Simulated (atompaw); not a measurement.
Plane-wave convergence, PAW (atompaw) potential for arsenic

* Element: As (Z = 33)
* Generator: atompaw 4.2.0.5
* Type: PAW
* Functional: PBE
* Relativity: scalar-relativistic
* Frozen core: [Ar] 3d10
* Valence charge: 5
* Reference configuration: 4s2 4p3
* Partial waves: 4s (bound): rc 1.65 bohr; 4s channel at 1.85 Ry: rc 1.65 bohr; 4p (bound): rc 1.50 bohr; 4p channel at 0.15 Ry: rc 1.65 bohr
* Local potential: bessel scheme, radius 1.25 bohr
* Core correction: smooth core density matched at 1.55 bohr
* Augmentation charge: sinc compensation charge, radius 1.55 bohr; PAW radius 1.65 bohr; waves and projectors: custom rrkj vanderbiltortho

The pseudo-atom Hamiltonian at the reference potential is diagonalised in spherical Bessel functions j_l(qr) that vanish at 20 bohr, with q² up to the cutoff. All-electron valence levels (Ry): 4s -1.0653, 4p -0.3818.

How do the lowest levels (Ry) of each channel move with the cutoff, and are there ghosts?

```json
{"cutoff (Ry)": "8", "s #1": "-1.0554", "s #2": "-0.0336", "p #1": "-0.3800", "p #2": "0.0258", "d #1": "0.0589", "f #1": "0.1125", "f #2": "0.2382", "Σ f·Δε (mRy)": "25.4"}
{"cutoff (Ry)": "12", "s #1": "-1.0638", "s #2": "-0.0345", "p #1": "-0.3804", "p #2": "0.0258", "d #1": "0.0584", "f #1": "0.1125", "f #2": "0.2382", "Σ f·Δε (mRy)": "7.6"}
{"cutoff (Ry)": "15", "s #1": "-1.0649", "s #2": "-0.0346", "p #1": "-0.3807", "p #2": "0.0258", "d #1": "0.0583", "f #1": "0.1125", "f #2": "0.2382", "Σ f·Δε (mRy)": "4.5"}
{"cutoff (Ry)": "21", "s #1": "-1.0651", "s #2": "-0.0347", "p #1": "-0.3814", "p #2": "0.0257", "d #1": "0.0581", "f #1": "0.1125", "f #2": "0.2382", "Σ f·Δε (mRy)": "2.1"}
{"cutoff (Ry)": "25", "s #1": "-1.0652", "s #2": "-0.0347", "p #1": "-0.3817", "p #2": "0.0257", "d #1": "0.0580", "f #1": "0.1125", "f #2": "0.2382", "Σ f·Δε (mRy)": "0.9"}
{"cutoff (Ry)": "35", "s #1": "-1.0653", "s #2": "-0.0347", "p #1": "-0.3818", "p #2": "0.0257", "d #1": "0.0580", "f #1": "0.1125", "f #2": "0.2382", "Σ f·Δε (mRy)": "0.4"}
{"cutoff (Ry)": "400", "s #1": "-1.0654", "s #2": "-0.0347", "p #1": "-0.3819", "p #2": "0.0257", "d #1": "0.0580", "f #1": "0.1125", "f #2": "0.2382", "Σ f·Δε (mRy)": "0.0"}
```

Result: no extra level below or beside the all-electron valence levels (s, p, d, f tested); 10 mRy is reached at 12 Ry and 1 mRy at 25 Ry.

The atompaw run behind this took 9.3 s on one thread (processor not recorded).
